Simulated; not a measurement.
**Molecular dynamics of BClFH3O**

Input:

```yaml
crystal:
  periodic: [false, false, false]
  atoms:
    - { symbol: B, position_ang: [0.063351, -0.304203, -0.00042] }
    - { symbol: H, position_ang: [0.14275, 0.234715, 1.259267] }
    - { symbol: Cl, position_ang: [1.328635, 0.477281, -1.005676] }
    - { symbol: F, position_ang: [-1.227455, -0.258738, -0.414229] }
    - { symbol: O, position_ang: [0.471858, -1.737215, 0.479234] }
    - { symbol: H, position_ang: [-0.352876, -2.27441, 0.474223] }
    - { symbol: H, position_ang: [0.318838, -0.798432, 1.338403] }
basis:
  gaussian: { orbitals: "6-31G*" }
hamiltonian:
  xc: pbe
  dispersion: d4
md:
  timestep: 0.5
  n_steps: 200
  ensemble: nve
  temperature: 300.0
  initial_velocities: maxwell_boltzmann
  seed: 7964
```

Launched with:

```bash
$ dft run input.yaml --threads 1 --pin off --max-ram 2048MiB --backend cpu --events-out ev --progress --plain --runs-dir out
```

It starts at the highest image of a converged band. Of that band: Neighbouring images differ by up to 1.3 eV, so the band resolves the path poorly. A vibrational analysis at the climbing image gives one clearly imaginary mode, 1276i cm⁻¹: a first-order saddle point.

Output, in part (step lines, the closing report, with atoms numbered from 0):

```
md step     0: t =     0.00 fs  T =   300.0 K  F+E_penalty+E_count = -18001.54071999 eV  E_kin = 0.193890 eV  conserved = -18001.34682999 eV  (25 SCF iters)
[... lines left out ...]
Total energy: -18002.77635598 eV, -661.5898283622 hartree
Atom 0 at    -0.029398    -0.832079    -0.498193 Å, force     7.148952     0.744135    -0.810155 eV/Å
Atom 1 at    -0.240078     6.756409     6.818563 Å, force     0.076671    -0.678526    -0.309499 eV/Å
Atom 2 at     1.324839     0.399418    -0.934902 Å, force    -0.909409    -0.712455    -0.123583 eV/Å
Atom 3 at    -1.138861    -0.348947    -0.302797 Å, force    -5.832089     1.709153     0.708472 eV/Å
Atom 4 at     0.493309    -2.012163    -0.173734 Å, force    -0.662298    -1.491293     0.321045 eV/Å
Atom 5 at    -0.218694    -2.548573     0.246306 Å, force     0.254819    -0.249534    -0.095739 eV/Å
Atom 6 at    -0.314615     7.417632     7.119905 Å, force    -0.076646     0.678521     0.309459 eV/Å
Dipole moment:    -0.532544    -0.488517     0.212024 e Å
```

The steps, from the saved trajectory:

```
time (fs)  T (K)  potential energy less start (eV)  conserved less start (meV/atom)
      0.0    300                             0.000                             0.00
      3.0    301                            -0.001                             0.04
      6.0    472                            -0.111                             0.03
      9.0    930                            -0.407                             0.08
     12.0   1752                            -0.939                            -0.07
     15.0   2377                            -1.344                            -0.21
     18.0   2513                            -1.431                            -0.10
     21.0   2594                            -1.482                             0.05
     24.0   2861                            -1.656                            -0.08
     27.0   2831                            -1.637                            -0.16
     30.0   2418                            -1.369                            -0.09
     33.0   2049                            -1.130                             0.05
     36.0   2110                            -1.169                             0.06
     39.0   2431                            -1.378                            -0.12
     42.0   2482                            -1.412                            -0.16
     45.0   2328                            -1.311                            -0.02
     48.0   2448                            -1.388                             0.04
     51.0   2779                            -1.602                            -0.05
     54.0   2851                            -1.650                            -0.20
     57.0   2447                            -1.389                            -0.12
     60.0   2104                            -1.166                             0.04
     63.0   2206                            -1.232                             0.06
     66.0   2459                            -1.396                            -0.06
     69.0   2528                            -1.441                            -0.17
     72.0   2365                            -1.335                            -0.15
     75.0   2182                            -1.216                             0.07
     78.0   2499                            -1.421                             0.01
     81.0   2815                            -1.626                            -0.17
     84.0   2549                            -1.455                            -0.16
     87.0   2128                            -1.181                            -0.02
     90.0   2163                            -1.204                             0.07
     93.0   2582                            -1.475                            -0.04
     96.0   2822                            -1.631                            -0.20
     99.0   2451                            -1.392                            -0.20
```

The run went to its last step. The conserved energy stayed within 0.25 meV per atom of its start (net change -0.075 meV per atom), so the integration is sound. The kinetic energy rose, since the run started high on the potential surface and went downhill. It ends in pieces (BClFHO + H2), so much of that is their flight and rotation, not heat. A run of 0.1 ps of so small a system gives no equilibrium averages. The orbitals stay closed-shell, which can raise the energy where a bond breaks towards radicals; this wasn't checked here.

Between its relaxed ends the band would form H2–H7 and break B1–H2, O5–H7. These pairs go: H2–H7 1.05 → 0.73 Å, B1–H2 1.37 → 10.54 Å, O5–H7 1.28 → 11.95 Å. In the last frame they stand as after the step (other bonds may differ from the relaxed reactants and products). It ends as BClFHO + H2. Pairs count as bonded within 1.25 times the sum of covalent radii (0.12 Å more for H–H).

Last frame:

```xyz
7
Properties=species:S:1:pos:R:3
B -0.029 -0.832 -0.498
H -0.240 6.756 6.819
Cl 1.325 0.399 -0.935
F -1.139 -0.349 -0.303
O 0.493 -2.012 -0.174
H -0.219 -2.549 0.246
H -0.315 7.418 7.120
```

Run time: 4.4 min on 1 thread of Arm Neoverse V2, with other jobs on the host, peak memory 0.11 GiB.
